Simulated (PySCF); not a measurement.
The vertical singlet excitations below were computed for one of the candidates. The calculation used TDDFT wB97X-D/def2-SVPD, vertical, gas phase, core orbitals frozen in the response in PySCF 2.14.0, density-fitted response routines. Geometries: PBE0-D3(BJ)/def2-SVP, one conformer each.

| state | E (eV) | f |
| --- | --- | --- |
| S1 | 4.10 | 0.0003 |
| S2 | 7.06 | 0.016 |
| S3 | 7.54 | 0.126 |
| S4 | 7.59 | 0.125 |
| S5 | 7.77 | 0.051 |
| S6 | 8.00 | 0.113 |
| S7 | 8.45 | 0.074 |
| S8 | 8.62 | 0.107 |
| S9 | 8.76 | 0.0097 |
| S10 | 8.83 | 0.079 |

Orbital energies (eV): HOMO-3 -12.49, HOMO-2 -11.57, HOMO-1 -10.97, HOMO -9.42, LUMO 0.53, LUMO+1 2.12, LUMO+2 2.34.

**Question.** Which candidate is it? All have the formula C3H6F3NSi.
A. `C(F)(F)=C(F)C[SiH2]N`
B. `FC(F)=C(F)CN[SiH3]`
C. `C=C([SiH2]N)C(F)(F)F`
D. `C=N[Si@@H](C)C(F)(F)F`

**Answer.** D. Its S1, at 4.10 eV, is the lowest among the candidates; the nearest of the others has S1 at 6.11 eV. S1 is HOMO→LUMO (98%). Löwdin shares by element: HOMO nitrogen 58%, carbon 16% or more, silicon 9%, hydrogen 7% or more; LUMO carbon 43% or more, nitrogen 33%, hydrogen 12% or more. At the same level the other candidates give, for their lowest levels:
- `C=C([SiH2]N)C(F)(F)F`: 6.11 eV (f 0.018); 6.80 eV (f 0.003); 7.04 eV (f 0.074); 7.18 eV (f 0.213); 8.05 eV (f 0.006); T1 4.32 eV; HOMO -9.73, LUMO 0.73 eV
- `N[SiH2]CC(F)=C(F)F`: 6.33 eV (f 0.015); 6.66 eV (f 0.016); 7.20 eV (f 0.018); 7.42 eV (f 0.472); 7.61 eV (f 0.048); T1 4.50 eV; HOMO -8.88, LUMO 1.73 eV
- `FC(F)=C(F)CN[SiH3]`: 6.30 eV (f 0.018); 6.84 eV (f 0.011); 7.21 eV (f 0.087); 7.37 eV (f 0.046); 7.43 eV (f 0.025); T1 4.56 eV; HOMO -9.04, LUMO 1.73 eV

Shape of the structure used: `[CH2:1]=[N:2][Si@@H:3]([CH3:4])[C:5]([F:6])([F:7])[F:8]`: C1–N2–Si3–C4 125°, N2–Si3–C5–F6 59°.
Triplets come from the Tamm–Dancoff approximation.

Cost: 4 timed runs behind this (TDDFT wB97X-D/def2-SVPD; inputs of 14 atoms) took 1.7 to 7 min of wall time each, on one thread of various Arm Neoverse and Intel Xeon processors. The hosts were shared, so the times are rough.
